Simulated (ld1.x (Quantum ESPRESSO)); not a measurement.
Cutoff test, Li, TM

```
Element                 : Li
Generator               : ld1.x (Quantum ESPRESSO) 7.5
Type                    : norm-conserving Troullier–Martins (Kleinman–Bylander form)
Functional              : PBEsol
Relativity              : scalar-relativistic
Frozen core             : none
Valence charge          : 3
Reference configuration : 1s2 2s1 2p0
Partial waves           : 1s (bound): rc 0.50 bohr; 2p (bound, empty): rc 4.20 bohr; 3d channel at -0.2 Ry: rc 4.15 bohr
Local potential         : the d channel
Core correction         : none
```

Occupied shells without a wave of their own: 2s. They enter only through the test configuration that unscreens the potential.

The pseudo-atom Hamiltonian at the reference potential is diagonalised in spherical Bessel functions j_l(qr) that vanish at 20 bohr, with q² up to the cutoff. All-electron valence levels (Ry): 1s -3.7758, 2s -0.2074, 2p -0.0776.

Task: How do the lowest levels (Ry) of each channel move with the cutoff, and are there ghosts?

Result:

```json
{"cutoff (Ry)": "8", "s #1": "-1.1071", "s #2": "-0.1078", "s #3": "0.0306", "p #1": "-0.0774", "p #2": "0.0398", "d #1": "0.0453", "f #1": "0.0988", "f #2": "0.2227", "Σ f·Δε (mRy)": "5416.0"}
{"cutoff (Ry)": "15", "s #1": "-1.5997", "s #2": "-0.1375", "s #3": "0.0225", "p #1": "-0.0774", "p #2": "0.0398", "d #1": "0.0453", "f #1": "0.0988", "f #2": "0.2227", "Σ f·Δε (mRy)": "4401.2"}
{"cutoff (Ry)": "25", "s #1": "-2.1809", "s #2": "-0.1590", "s #3": "0.0176", "p #1": "-0.0774", "p #2": "0.0398", "d #1": "0.0453", "f #1": "0.0988", "f #2": "0.2227", "Σ f·Δε (mRy)": "3217.3"}
{"cutoff (Ry)": "35", "s #1": "-2.6051", "s #2": "-0.1698", "s #3": "0.0153", "p #1": "-0.0774", "p #2": "0.0398", "d #1": "0.0453", "f #1": "0.0988", "f #2": "0.2227", "Σ f·Δε (mRy)": "2358.0"}
{"cutoff (Ry)": "50", "s #1": "-3.0352", "s #2": "-0.1783", "s #3": "0.0135", "p #1": "-0.0774", "p #2": "0.0398", "d #1": "0.0453", "f #1": "0.0988", "f #2": "0.2227", "Σ f·Δε (mRy)": "1489.3"}
{"cutoff (Ry)": "70", "s #1": "-3.3285", "s #2": "-0.1830", "s #3": "0.0126", "p #1": "-0.0774", "p #2": "0.0398", "d #1": "0.0453", "f #1": "0.0988", "f #2": "0.2227", "Σ f·Δε (mRy)": "898.0"}
{"cutoff (Ry)": "100", "s #1": "-3.5556", "s #2": "-0.1863", "s #3": "0.0120", "p #1": "-0.0774", "p #2": "0.0398", "d #1": "0.0453", "f #1": "0.0988", "f #2": "0.2227", "Σ f·Δε (mRy)": "440.5"}
{"cutoff (Ry)": "140", "s #1": "-3.6952", "s #2": "-0.1881", "s #3": "0.0116", "p #1": "-0.0774", "p #2": "0.0398", "d #1": "0.0453", "f #1": "0.0988", "f #2": "0.2227", "Σ f·Δε (mRy)": "159.5"}
{"cutoff (Ry)": "180", "s #1": "-3.7467", "s #2": "-0.1887", "s #3": "0.0115", "p #1": "-0.0774", "p #2": "0.0398", "d #1": "0.0453", "f #1": "0.0988", "f #2": "0.2227", "Σ f·Δε (mRy)": "56.0"}
{"cutoff (Ry)": "260", "s #1": "-3.7724", "s #2": "-0.1890", "s #3": "0.0114", "p #1": "-0.0774", "p #2": "0.0398", "d #1": "0.0453", "f #1": "0.0988", "f #2": "0.2227", "Σ f·Δε (mRy)": "4.2"}
{"cutoff (Ry)": "400", "s #1": "-3.7745", "s #2": "-0.1890", "s #3": "0.0114", "p #1": "-0.0774", "p #2": "0.0398", "d #1": "0.0453", "f #1": "0.0988", "f #2": "0.2227", "Σ f·Δε (mRy)": "0.0"}
```

Result: no extra level below or beside the all-electron valence levels (s, p, d, f tested); 10 mRy is reached at 260 Ry and 1 mRy at 300 Ry.

Its largest configuration-test error is -625 meV.

The calculation behind this needed 0.73 s of wall time on one thread (processor not recorded).
